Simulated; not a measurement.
Input:

```yaml
crystal:
  periodic: [false, false, false]
  atoms:
    - { symbol: W, position_ang: [0.0, 0.0, 0.0] }
    - { symbol: Cl, position_ang: [0.0, 0.0, 2.39] }
    - { symbol: H, position_ang: [1.72, 0.0, 0.0] }
    - { symbol: Cl, position_ang: [0.0, 2.39, 0.0] }
    - { symbol: O, position_ang: [-1.94, 0.0, 0.0] }
    - { symbol: H, position_ang: [-2.2771, -0.1263, 0.9437] }
    - { symbol: H, position_ang: [0.0, -1.72, 0.0] }
    - { symbol: H, position_ang: [0.0, 0.0, -1.72] }
basis:
  gaussian: { orbitals: def2-SVP }
hamiltonian:
  xc: pbe
relax:
  f_tol: 0.02
  max_steps: 40
output:
  orbitals: {}
```

Command:

```bash
$ dft run input.yaml --threads 2 --pin off --max-ram 3072MiB --backend cpu --events-out ev --progress --plain --runs-dir out
```

Hardware: 2 threads of Arm Neoverse V1 (shared host).

Q: Roughly how long does this run take, and how much memory?

A: 41 s, with a peak of 0.15 GiB, for 16 ionic steps.
